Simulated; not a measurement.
**Relative stability**

The two ends of one reaction step of C$_{2}$H$_{8}$OSi, closed shell (PBE0-D4/def2-TZVP).

A:

Si1  (-1.014, 0.032, 0.848)
C2  (0.525, -0.668, 0.052)
C3  (0.807, -0.112, -1.341)
O4  (-0.961, 1.678, 0.989)
H5  (-0.374, 2.047, 1.649)
H6  (-1.200, -0.600, 2.187)
H7  (-2.201, -0.239, -0.002)
H8  (1.376, -0.483, 0.719)
H9  (0.410, -1.758, 0.018)
H10  (-0.014, -0.331, -2.029)
H11  (1.717, -0.538, -1.771)
H12  (0.928, 0.973, -1.319)
(Å)

B:

```
12
angstrom
Si -1.8147 0.2075 1.2725
C 0.8999 -0.2107 0.1064
C 0.9375 0.0414 -1.3889
O -1.9006 1.7021 1.5184
H 0.5170 0.6687 0.6431
H -1.4474 -0.7890 2.3108
H -2.2187 -0.4500 0.0032
H 1.8918 -0.4050 0.5212
H 0.2910 -1.0907 0.3480
H -0.0601 0.2420 -1.7856
H 1.3411 -0.8203 -1.9245
H 1.5633 0.9041 -1.6245
```

Program: an electronic-structure code. Basis: def2-TZVPP. Cores are frozen in the correlated methods. B3LYP uses VWN-RPA correlation.

(1) Which structure is lower at CCSD(T), and by how much? (An estimate is asked for; the value comes from the calculation.)

T1 diagnostic: at most 0.016.

Results:

(1) By the calculation: A, by 1.787 eV (electronic energy, against the other). By their contacts, A is C₂H₈OSi (CC[SiH2]O) and B is a complex of SiH₂O ([O][SiH2]) + C₂H₆ (CC).

All methods give the same order:

```tsv
method	E(B) − E(A) (eV)
SPW92	1.879
PBE-D4	1.637
BLYP-D4	1.462
r2SCAN-D4	1.784
B97M-V	1.746
PBE0-D4	1.882
B3LYP-D4	1.685
r2SCAN0-D4	1.955
BHLYP-D4	1.930
CAM-B3LYP-D4	1.810
wB97X-V	1.874
wB97M-V	1.822
B2PLYP	1.685
PBE-QIDH	1.945
RPA on PBE	1.670
HF	2.030
MP2	1.762
CCSD	1.857
CCSD(T)	1.787
```

Labels in which every atom is bracketed show which atoms are joined, not bond orders.

For scale, one of the runs: CCSD(T)/def2-TZVPP, 247 basis functions, launched by `dft run in.yaml --threads 4 --pin off --events-out ev --progress --plain --max-ram 9574MiB`. The run took 2.1 min on 4 CPU threads of an Intel Xeon Platinum 8175M (shared host), with 5.1 GiB of host memory at its peak.
